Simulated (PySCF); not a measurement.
The aim was a calculation of H$_{3}$Ga, triplet, at the geometry of the source list (a higher spin typed on purpose: for a closed-shell molecule this is an excited state) with CAMB3LYP/6-31G*, TDA (PySCF).

Input for PySCF:
```python
from pyscf import gto, scf, dft, tdscf

mol = gto.M(
    atom='''
Ga   -0.000600   -0.000800   -0.001100
H     0.653900   -0.425700    1.355800
H    -0.348500    1.505600   -0.259400
H    -0.304800   -1.079200   -1.095300
''',
    basis='sto-3g',
    charge=0,
    spin=2,
    verbose=3,
)

mf = dft.UKS(mol)
mf.xc = 'camb3lyp'
mf.kernel()
td = mf.TDA()
td.nstates = 5
td.kernel()
td.analyze()
```

The log (banner, timings and long lists left out):

```
SCF not converged.
SCF energy = -1904.02031079829 after 50 cycles  <S^2> = 2.0056384  2S+1 = 3.0037566

WARN: Ground state SCF is not converged

Excitation energies (eV)
[0.48313734 3.98908158 4.78356449 6.5170899  6.65728897]

** Excitation energies and oscillator strengths **
Excited State   1:      0.48314 eV   2566.23 nm  f=0.0000
Excited State   2:      3.98908 eV    310.81 nm  f=0.0006
Excited State   3:      4.78356 eV    259.19 nm  f=0.0005
Excited State   4:      6.51709 eV    190.24 nm  f=0.0006
Excited State   5:      6.65729 eV    186.24 nm  f=0.0000
```

**Question.** Diagnose this run.

**Answer.** A minimal basis was used for excited states. The run doesn't converge: `WARN: Ground state SCF is not converged`. Mend: 6-31G*.
```diff
 ''',
-    basis='sto-3g',
+    basis='6-31g*',
     charge=0,
```
The mended run converges to -1926.26677 Eh.
